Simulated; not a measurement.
# Strength of the C–Ge bond: GeH(CH3)3 → GeH(CH3)2 + CH3

Species: GeH(CH3)3, singlet; GeH(CH3)2, doublet; CH3 (methyl radical) `[CH3]`, doublet. 

Shapes, held fixed at every level: PBE0-D4/def2-TZVP. Programs: an electronic-structure code. The zero-point and thermal change to 298 K, harmonic and unscaled (PBE0-D4/def2-TZVP), is -16.0 kJ/mol.

Task: Estimate ΔH(298 K) of this reaction.

Result: The highest level, CCSD(T)/def2-TZVPP, gives ΔH(298 K) = +339.9 kJ/mol; the levels span +230.8 to +353.2. The column of differences is taken from that level and isn't an error. Hartree–Fock misses the correlation of the pair that is broken and comes out low. No measured value is set beside it here. Open shells run unrestricted unless RO is named. Relativity is left out for Ge unless named. Correlated rows may include outer-core shells of Ge, which these sets cover unevenly.

```tsv
level	kind	ΔH(298 K) (kJ/mol)	less CCSD(T)/def2-TZVPP
HF/def2-SVP	Hartree–Fock	+230.8	-109.1
PBE-D4/def2-TZVPP	GGA	+331.0	-8.9
BHLYP-D4/def2-TZVPP	global hybrid	+317.9	-22.0
r2SCAN0-D4/def2-TZVPP	global hybrid	+313.0	-26.9
wB97M-V/def2-TZVPP	range-separated hybrid	+339.6	-0.3
MP2/def2-SVP	perturbation theory	+335.6	-4.3
MP2/def2-TZVPP	perturbation theory	+353.2	+13.3
CCSD(T)/def2-TZVPP	coupled cluster or CI	+339.9	0.0
```

Timing: 21 timed runs behind this (inputs of 4 to 14 atoms) took 0.35 s to 4.5 min of wall time each (median 3.6 s), on 2 to 4 threads of Arm Neoverse V1 or Intel Xeon Platinum 8488C (where recorded). Some hosts were shared, so the times are rough. The program was a development build.
